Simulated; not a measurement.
Consider the formal exchange of groups at the Si–P bond: `[OH][AlH][SiH2]P` + CH₄ → `C[SiH2][AlH][OH]` + PH₃.

Isolated molecules relaxed with PBE0-D4/def2-TZVP; ΔE leaves out vibrations. CCSD(T)/CBS is the MP2 limit (def2-TZVPP, def2-QZVPP) plus CCSD(T) − MP2 in def2-TZVPP, frozen cores. This one scheme is used for every species. DFT in def2-TZVPP. B3LYP here is the variant with VWN-RPA as its local correlation; programs differ in this. Each species was taken in one conformer, which may not be the lowest.

`[OH][AlH][SiH2]P`:

Z-matrix (Å, degrees):
```
Si
Al 1 2.436
P 1 2.276 2 110.2
H 1 1.490 2 114.2 3 119.2
H 1 1.492 2 113.0 3 -117.5
O 2 1.698 1 115.7 3 -91.6
H 2 1.590 1 124.8 3 82.9
H 3 1.422 1 94.8 2 -46.5
H 3 1.422 1 94.8 2 47.2
H 6 0.956 2 123.4 1 174.9
```

CH₄:

```xyz
5

C     0.000    0.000    0.000
H     0.683    0.583   -0.618
H    -1.002    0.422   -0.070
H     0.334    0.028    1.037
H    -0.015   -1.032   -0.349
```

`C[SiH2][AlH][OH]`:

Cartesian coordinates in Å:
```
C -1.512 0.572 -0.833
Si -0.534 -0.926 -0.251
Al 1.584 -0.350 0.835
O 1.877 1.318 1.013
H -0.937 1.148 -1.560
H -1.741 1.232 0.007
H -2.452 0.269 -1.299
H -1.366 -1.729 0.697
H -0.266 -1.832 -1.410
H 2.681 -1.369 1.377
H 2.666 1.668 1.425
```

PH₃:

Cartesian coordinates in Å:
```
P -0.235 -0.283 0.449
H 0.000 1.117 0.453
H -0.823 -0.258 -0.843
H 1.058 -0.576 -0.060
```

```json
{"species": "`[OH][AlH][SiH2]P`", "B3LYP energy (Eh)": "-952.28992"}
{"species": "CH₄", "B3LYP energy (Eh)": "-40.53912"}
{"species": "`C[SiH2][AlH][OH]`", "B3LYP energy (Eh)": "-649.63842"}
{"species": "PH₃", "B3LYP energy (Eh)": "-343.17745"}
```

(1) Work out ΔE.

Largest T1 diagnostic among the species: 0.014.

## Answers

(1) ΔE = (-649.63842) + (-343.17745) − (-952.28992) − (-40.53912) = 0.01317 Eh = +34.6 kJ/mol. CCSD(T)/CBS gives +36.8 kJ/mol.

From BLYP to BHLYP (50 % exact exchange), in def2-TZVPP and without D4, ΔE moves by −4.1 kJ/mol. Leaving LDA and LC-ωPBE aside and taking each functional with its dispersion term where it has one, the values, not all of them listed here, spread over 12.6 kJ/mol, from CAM-B3LYP-D4 to revPBE-D4. LDA lies −3.1 kJ/mol from PBE without D4. In def2-TZVPP, CCSD(T) changes the Hartree–Fock value by +5.9 kJ/mol (the triples alone add +2.3 kJ/mol) and MP2 changes it by +7.7 kJ/mol.

Wall-clock times of runs on species here (4 to 11 atoms): revPBE-D4/def2-TZVPP single point (4 runs), 0.25 to 3.3 s each; PBE0-D4/def2-TZVPP single point (4 runs), 0.25 to 5 s each; B3LYP-D4/def2-TZVPP single point (4 runs), 0.4 to 8 s each; CCSD(T)/def2-QZVPP single point (2 runs), 4.8 to 10 s each; MP2/def2-QZVPP single point (2 runs), 22 to 29 s each; CCSD(T)/def2-TZVPP single point (4 runs), 0.55 s to 7.9 min each. They ran on 2 threads of Arm Neoverse V1 or Intel Xeon Platinum 8488C (where recorded). Some hosts were shared, so the times are rough. The program was a development build.
